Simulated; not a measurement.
Results of a calculation; reference values are marked as such.
At3+, 82 electrons, occupied as [Hg] 6p2.

Level of theory: scalar-relativistic Kohn-Sham, SCAN, spin-polarised, spherical densities, finite nucleus; open shells are filled with parallel spins first (spin-orbit coupling, left out, can overturn this in heavy ions); meta-GGA in the generalised Kohn-Sham scheme; Fermi nuclear charge, rms radius 5.5391 fm (a radial shooting solver on a logarithmic mesh with Libxc functionals).

Energy parts (eV):
total: -622089.95
kinetic: 710260.04
electron-nucleus: -1555886.08
Hartree: 234740.49
exchange-correlation: -11204.40

Orbitals (lengths in bohr, moments of r in powers of bohr):
| orbital | occ. | eigenvalue (eV) | <r^4> | <r> | <r^2> |
|---|---|---|---|---|---|
| 1s up | 1 | -95998.63 | 2.956e-07 | 0.01529 | 0.0003253 |
| 1s down | 1 | -95998.58 | 2.956e-07 | 0.01529 | 0.0003253 |
| 2s up | 1 | -17461.13 | 0.00004195 | 0.06428 | 0.004907 |
| 2s down | 1 | -17461.11 | 0.00004195 | 0.06428 | 0.004907 |
| 2p up | 3 | -14855.67 | 0.00003572 | 0.05882 | 0.004236 |
| 2p down | 3 | -14855.62 | 0.00003572 | 0.05882 | 0.004236 |
| 3s up | 1 | -4297.683 | 0.001492 | 0.1658 | 0.03146 |
| 3s down | 1 | -4297.648 | 0.001492 | 0.1658 | 0.03146 |
| 3p up | 3 | -3554.736 | 0.001698 | 0.1684 | 0.03292 |
| 3p down | 3 | -3554.694 | 0.001698 | 0.1684 | 0.03292 |
| 3d up | 5 | -2828.784 | 0.001309 | 0.1529 | 0.02735 |
| 3d down | 5 | -2828.737 | 0.001309 | 0.1529 | 0.02735 |
| 4s up | 1 | -1042.780 | 0.03172 | 0.3631 | 0.1487 |
| 4s down | 1 | -1042.734 | 0.03172 | 0.3631 | 0.1487 |
| 4p up | 3 | -798.4144 | 0.04290 | 0.3880 | 0.1709 |
| 4p down | 3 | -798.3713 | 0.04289 | 0.3880 | 0.1709 |
| 4d up | 5 | -524.9078 | 0.05652 | 0.4062 | 0.1902 |
| 4d down | 5 | -524.8464 | 0.05651 | 0.4062 | 0.1902 |
| 4f up | 7 | -226.8866 | 0.08102 | 0.4178 | 0.2072 |
| 4f down | 7 | -226.7928 | 0.08100 | 0.4177 | 0.2071 |
| 5s up | 1 | -219.8945 | 0.6918 | 0.7898 | 0.6975 |
| 5s down | 1 | -219.8881 | 0.6950 | 0.7908 | 0.6993 |
| 5p down | 3 | -149.6141 | 1.178 | 0.8944 | 0.8990 |
| 5p up | 3 | -149.5321 | 1.182 | 0.8941 | 0.8990 |
| 5d up | 5 | -70.4825 | 3.276 | 1.116 | 1.428 |
| 5d down | 5 | -70.2548 | 3.141 | 1.108 | 1.406 |
| 6s up | 1 | -48.6385 | 21.86 | 1.872 | 3.907 |
| 6s down | 1 | -46.6930 | 20.33 | 1.839 | 3.771 |
| 6p up | 2 | -33.5571 | 44.99 | 2.240 | 5.595 |

The highest occupied level is 6p up at -33.557 eV. The electron density at the nucleus is 3.805e+06 e/bohr^3 (large components only). For comparison, the ionisation energy in NIST's Atomic Spectra Database is 39.650 eV (semi-empirical). In exact Kohn-Sham theory the highest level is minus the ionisation energy, but local and semilocal functionals leave it too shallow, through self-interaction and a potential that decays too fast; potentials with the right tail come closer. The spin density at the nucleus is -19.56 e/bohr^3 (1s -0.69, 2s 0.28, 3s 1.43, 4s 2.22, 5s 9.88, 6s -32.67). The density falls to 0.001 e/bohr^3 at r = 3.74 bohr.

Empty levels of this run are not shown, since the potential may be unsettled where no density lies.

Cost: the calculation behind this took 0.38 s (wall time) on one thread (processor not recorded).
